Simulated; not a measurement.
Values are calculated unless marked as measured or tabulated.
All-electron atom: the californium ion Cf3+ in [Rn] 5f9 (the NIST ground configuration). Code: a radial shooting solver on a logarithmic mesh with Libxc functionals. Model: Dirac Kohn-Sham, B86b exchange with PBE correlation, spin-unpolarised, spherical densities, point nucleus; open shells fill j = l - 1/2 first.

Normalised radial functions P(r) = r R(r) (large component), r in bohr:

r	6s1/2
0.002432	0.1296
0.003322	0.1415
0.004538	0.1454
0.0062	0.1352
0.00847	0.1032
0.01157	0.0432
0.01568	-0.0419
0.02142	-0.1403
0.02927	-0.2091
0.03999	-0.1866
0.05463	-0.0311
0.07463	0.1983
0.102	0.2977
0.1393	0.0704
0.1903	-0.3256
0.26	-0.3456
0.3552	0.2054
0.4852	0.5983
0.6629	0.1097
0.9056	-0.7670
1.237	-1.0635
1.69	-0.7058
2.309	-0.2611
3.154	-0.0509
4.309	-0.0044
5.887	-0.0001
8.043	0.0000

6s1/2: eigenvalue -84.168 eV, 5 radial nodes at r = 0.0136, 0.0571, 0.147, 0.322, 0.689 bohr, <r> = 1.29 bohr, 90 % of the charge inside 1.83 bohr.

Cost: the calculation behind this took 0.25 s of wall time on one thread (processor not recorded).
